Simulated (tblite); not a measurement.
C7H9NSi.
Numbering: `[H]/[N:9]=[CH:8]\[C:7]#[C:6][C:5]1=[CH:4][SiH2:3][C@H:2]1[CH3:1]` (hydrogens: H10, H11, H12 on C1; H13 on C2; H14, H15 on Si3; H16 on C4; H17 on C8; H18 on N9)

The geometry is computed with GFN2-xTB (gas phase).

Problem. Give the optimised bond lengths and angles.

Solution. 
```csv
bond,length (pm)
C1–C2,152.1
C2–Si3,193.9
Si3–C4,188.5
C4=C5,135.0
C5–C6,139.5
C6≡C7,121.3
C7–C8,141.3
C8=N9,126.4
C2–C5,151.9
"C1–H10, C1–H11, C1–H12",108.9
C2–H13,109.3
Si3–H14,146.1
Si3–H15,146.1
C4–H16,107.9
C8–H17,108.8
N9–H18,102.0
```

Bonds in one row agree within 1 pm and their mean is given. A selection of angles:
```csv
angle,degrees
C1–C2–Si3,118.7
C1–C2–C5,113.5
Si3–C2–C5,87.2
C2–Si3–C4,73.2
Si3–C4–C5,94.5
C4–C5–C6,129.7
C2–C5–C4,105.1
C2–C5–C6,125.1
C5–C6–C7,176.7
C6–C7–C8,174.7
C7–C8–N9,127.0
H18–N9–C8,114.6
```

Torsions: C1–C2–Si3–C4 -115° (anticlinal); C2–Si3–C4–C5 0° (synperiplanar); Si3–C4–C5–C6 180° (antiperiplanar); C1–C2–C5–C4 120° (anticlinal); H18–N9–C8–C7 0° (synperiplanar).

The C–C distances run from 1.213 Å (C6≡C7, drawn triple) to 1.521 Å (C1–C2, drawn single), a spread of 0.308 Å. The C–Si distances run from 1.885 Å (Si3–C4, drawn single) to 1.939 Å (C2–Si3, drawn single), a spread of 0.054 Å. The 4-membered ring C2–Si3–C4–C5 has internal angles of 73.2° to 105.1°; it is planar, 0.00 Å rms from its mean plane, widest ring torsion 0°. Si3 (SiH2 silicon) has angles from 73.2° to 117.3°. Of the pairs four or more bonds apart, C6···H11 is among the closest relative to their van der Waals radii: 2.99 Å, 103 % of the sum of Bondi's values.

Point group: C1 (no symmetry element, even within 0.4 Å). Its GFN2-xTB frequencies are all real (lowest 17 cm⁻¹). 3 starts were optimised and ended at 0.00, 0.05 and 0.05 kcal/mol (GFN2-xTB); the lowest of these is shown.

Wall-clock times with 18 atoms in the input: GFN2-xTB geometry optimisation, 1.1 s; GFN2-xTB harmonic vibrations run, 1.3 s. They ran on one thread of Arm Neoverse N1. This isn't a like-for-like benchmark. The hosts were shared, so the times are rough.
